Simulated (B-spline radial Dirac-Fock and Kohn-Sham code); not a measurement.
Sg: eigenvalues, ΔSCF and the reference

System: atomic seaborgium, configuration 1s2 2s2 2p6 3s2 3p6 3d10 4s2 4p6 4d10 4f14 5s2 5p6 5d10 5f14 6s2 6p6 6d6 (not the ground configuration).

The density-functional columns are spherical, spin-unpolarised Dirac-Kohn-Sham results without Breit or QED terms: −ε is minus the orbital energy of the initial state and ΔSCF the difference of two total energies. The reference in the last column comes from ΔSCF Dirac-Fock with Breit, self-energy and vacuum polarisation, finite nucleus, configuration average. All numbers are from a radial B-spline solver, in eV; a selection of levels is shown. The Kohn-Sham columns are given as differences from the reference. For the 1s level of heavy atoms much of the gap between ΔSCF and the reference is the Breit and QED part, -1228.7 eV here; for other levels the error of the functional can be larger.

| level | LDA −ε − DF | LDA ΔSCF − DF | Dirac-Fock |
| --- | --- | --- | --- |
| 1s | +258.7 | +1249.9 | 164739.0 |
| 2s | -173.2 | +19.3 | 32821.3 |
| 2p1/2 | -62.3 | +199.2 | 31789.0 |
| 2p3/2 | -155.4 | +22.7 | 23919.9 |
| 3s | -130.5 | -75.2 | 8730.9 |
| 3p1/2 | -96.6 | -35.1 | 8254.5 |
| 3p3/2 | -105.1 | -57.0 | 6362.5 |
| 3d3/2 | -78.4 | -18.8 | 5638.4 |
| 3d5/2 | -83.5 | -27.9 | 5296.7 |
| 4s | -78.8 | -56.8 | 2447.9 |
| 4p1/2 | -65.1 | -42.6 | 2222.4 |
| 4p3/2 | -63.6 | -44.8 | 1691.5 |
| 4d3/2 | -47.2 | -27.8 | 1342.1 |
| 4d5/2 | -46.9 | -28.3 | 1251.5 |
| 4f5/2 | -24.7 | -4.3 | 790.4 |
| 4f7/2 | -25.3 | -5.4 | 765.1 |
| 5s | -31.7 | -21.7 | 604.7 |
| 5p1/2 | -25.3 | -15.5 | 506.9 |
| 5p3/2 | -28.4 | -19.8 | 364.7 |
| 5d3/2 | -18.2 | -10.1 | 220.8 |
| 5d5/2 | -18.2 | -10.4 | 199.7 |
| 5f5/2 | -4.0 | +2.6 | 33.43 |
| 5f7/2 | -4.1 | +2.4 | 29.80 |
| 6s | -9.2 | -3.6 | 97.33 |
| 6p1/2 | -5.6 | -0.4 | 64.11 |
| 6p3/2 | -4.9 | -0.3 | 38.46 |
| 6d | -1.3 | +2.2 | 4.35 |

Values without a named source are computed, but for edge energies of neutral atoms, which are taken from tables.
